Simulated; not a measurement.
Species: Cm III. Configuration: [Rn] 5f7 7p1 (not the ground configuration). Method: scalar-relativistic Kohn-Sham, PBE, spin-unpolarised, spherical densities, finite nucleus; Fermi nuclear charge, rms radius 5.8153 fm; computed with a radial shooting solver on a logarithmic mesh with Libxc functionals.

Radial electron density D(r) = 4 pi r^2 rho(r):

r (bohr)   D(r) (e/bohr)
0.000522           11.87
0.0007189          18.16
0.00099            27.32
0.001374           40.57
0.001893           57.95
0.002606           79.58
0.003589           103.6
0.004943           125.7
0.006862           139.3
0.00945            138.3
0.01301            127.2
0.01792            124.3
0.02468            148.6
0.03399            184.7
0.04718            183.5
0.06497            153.3
0.08948            168.5
0.1232             181.0
0.1697             126.5
0.2356             127.9
0.3244             120.8
0.4467             59.20
0.6152             45.05
0.8472             32.14
1.176              17.31
1.62               9.495
2.23               3.031
3.072             0.6621
4.23              0.3430
5.872             0.1116
8.087           0.009842
11.14          0.0001478

D(r) has 4 maxima, at r = 0.00786, 0.0399, 0.112, 0.272 bohr, and minima at 0.0162, 0.0704, 0.196 bohr, inside which lie 1.83, 10.81, 30.20 electrons.

Run time: the calculation behind this took 0.17 s on one thread (processor not recorded).
